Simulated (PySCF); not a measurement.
Here is a job for PySCF on SeF4 in a square-pyramidal shape with Se at the apex, not the see-saw shape of its ground state.
```python
from pyscf import gto, scf, dft

mol = gto.Mole()
mol.atom = '''
    Se   -0.002032    0.002541    0.359443
    F     0.968178    1.319046   -0.343353
    F     1.323339   -0.968597   -0.325172
    F    -0.964339   -1.323846   -0.335595
    F    -1.319500    0.963797   -0.353776
'''
mol.basis = '6-31g*'
mol.charge = 0
mol.spin = 0
mol.verbose = 4
mol.build()

mf = dft.RKS(mol)
mf.xc = 'pbe0'
mf.kernel()
```

Q: What does this run give for the nuclear repulsion energy, total energy, HOMO-LUMO gap, Mulliken (on the basis functions themselves) charges in atom order, HOMO energy?

A: 
The nuclear repulsion energy is 464.1244 Eh and the total energy is -2799.8878 Eh. The HOMO-LUMO gap is 8.48 eV. The Mulliken (on the basis functions themselves) charges in atom order is Se1 1.40, F2 -0.35, F3 -0.35, F4 -0.35, F5 -0.35 and the HOMO energy is -10.64 eV.
